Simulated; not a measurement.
`CC#C[SiH3]` + H₂O → `OC#C[SiH3]` + CH₄  (formal hydrolysis of a C–C bond)

Gas-phase electronic energies from the program, PBE0-D4/def2-TZVP geometries. CBS: MP2 limit from def2 TZ/QZ plus the TZ coupled-cluster correction, frozen cores. This one scheme is used for every species. Functionals use def2-TZVPP. Each species was taken in one conformer, which may not be the lowest.

CCSD(T)/CBS gives +0.76 eV.

Question: Another level gave +0.54 eV. Which?
A. CCSD(T)/def2-TZVPP
B. MP2/def2-TZVPP
C. r2SCANh-D4/def2-TZVPP
D. PBE/def2-TZVPP

Answer: D. PBE 0.54, r2SCANh-D4 0.59, MP2/def2-TZVPP 0.75, CCSD(T)/def2-TZVPP 0.70 eV.

Largest T1 diagnostic among the species: 0.013.

From BLYP to BHLYP (50 % exact exchange), in def2-TZVPP and without D4, ΔE moves by +0.08 eV. At CCSD(T), def2-SVP lies −0.26 eV from the extrapolated value and def2-TZVPP −0.06 eV. Leaving LDA and LC-ωPBE aside and taking each functional with its dispersion term where it has one, the values, not all of them listed here, spread over 0.11 eV, from PBE-D4 to PBE-QIDH. LDA lies −0.03 eV from PBE without D4.

CCSD(T)/CBS has its own doubt, a few kJ/mol and more with outer-core shells, so smaller differences from it don't rank the levels.

Wall times of runs on species here (3 to 10 atoms): CCSD(T)/def2-SVP single point (4 runs), 0.15 to 3.6 s each; PBE0-D4/def2-TZVP vibrational analysis (4 runs), 0.8 s to 2.7 min each. They ran on 2 to 4 threads of Arm Neoverse V1 (where recorded). Some hosts were shared, so the times are rough. The program was a development build.
